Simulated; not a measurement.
Results of a calculation; reference values are marked as such.
Q: The mean radii <r> (bohr) of the occupied orbitals of an atom or ion are listed with their occupations. Code: a radial shooting solver on a logarithmic mesh with Libxc functionals. Model: Dirac Kohn-Sham, exchange-only PBE, spin-unpolarised, spherical densities, finite nucleus; Fermi nuclear charge, rms radius of each element as measured or else 0.836 A^(1/3) + 0.57 fm.

orbital  occ.      <r>
1s1/2       2  0.01240
2s1/2       2  0.05093
2p1/2       2  0.04080
2p3/2       4  0.05172
3s1/2       2   0.1288
3p1/2       2   0.1199
3p3/2       4   0.1373
3d3/2       4   0.1170
3d5/2       1   0.1221

Name the element and its charge. Open shells, if any, fill j = l - 1/2 first.

A: Z = 98, californium, charge +75: Cf75+ in [Ar] 3d5. The 1s radius gives Z: for a bare nucleus <r> = (2 gamma + 1)/(2Z) with gamma = sqrt(1 - (Z/c)^2), 0.01223 bohr for Z = 98, and screening makes it slightly larger (0.01240 here). The occupations add up to 23, and the charge is Z minus that.

Timing: the run behind this needed 0.07 s of wall time on one thread (processor not recorded).
